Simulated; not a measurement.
Species: the actinium ion Ac3+. Configuration: [Xe] 4f14 5d10 6s1.5 6p6 7s0.5 (fractional occupations, a model configuration).

Calculated with a radial shooting solver on a logarithmic mesh with Libxc functionals: scalar-relativistic Kohn-Sham, exchange-only PBE, spin-polarised, spherical densities, finite nucleus; open shells are filled with parallel spins first (spin-orbit coupling, left out, can overturn this in heavy ions); Fermi nuclear charge, rms radius 5.6697 fm.

Energy parts (hartree):
part                   energy
total             -25684.0529
kinetic            29787.8320
electron-nucleus  -64585.4925
Hartree             9552.0504
exchange            -438.4428

Orbitals (lengths in bohr, moments of r in powers of bohr):
orbital  occ.  eigenvalue (hartree)      <r>
1s up       1             -3932.742  0.01433
1s down     1             -3932.741  0.01433
2s up       1             -726.8326  0.06021
2s down     1             -726.8319  0.06021
2p up       3             -610.8939  0.05562
2p down     3             -610.8932  0.05562
3s up       1             -181.9130   0.1553
3s down     1             -181.9122   0.1553
3p up       3             -149.4255   0.1588
3p down     3             -149.4247   0.1588
3d up       5             -119.6993   0.1442
3d down     5             -119.6985   0.1442
4s up       1             -45.84770   0.3378
4s down     1             -45.84639   0.3378
4p up       3             -35.21598   0.3625
4p down     3             -35.21451   0.3625
4d up       5             -23.99733   0.3774
4d down     5             -23.99567   0.3773
4f up       7             -11.92677   0.3787
4f down     7             -11.92504   0.3787
5s up       1             -10.51703   0.7142
5s down     1             -10.51391   0.7141
5p up       3              -7.30630   0.8044
5p down     3              -7.30231   0.8040
5d up       5              -3.81273   0.9594
5d down     5              -3.80498   0.9580
6s up       1              -2.33351    1.579
6s down   0.5              -2.31278    1.579
6p up       3              -1.55410    1.908
6p down     3              -1.53407    1.908
7s up     0.5              -0.77819    3.490
7s down     0              -0.75569    3.459

The highest occupied level is 7s up at -21.176 eV. Summed over all electrons, <r^2> = 56.96 bohr^2, which gives a Langevin (diamagnetic) susceptibility term of -45.1 x 10^-6 cm^3/mol. Spin moment in Bohr magnetons: 1.

The run behind this needed 0.3 s on one thread of Arm Neoverse V2. The host was shared with other jobs.
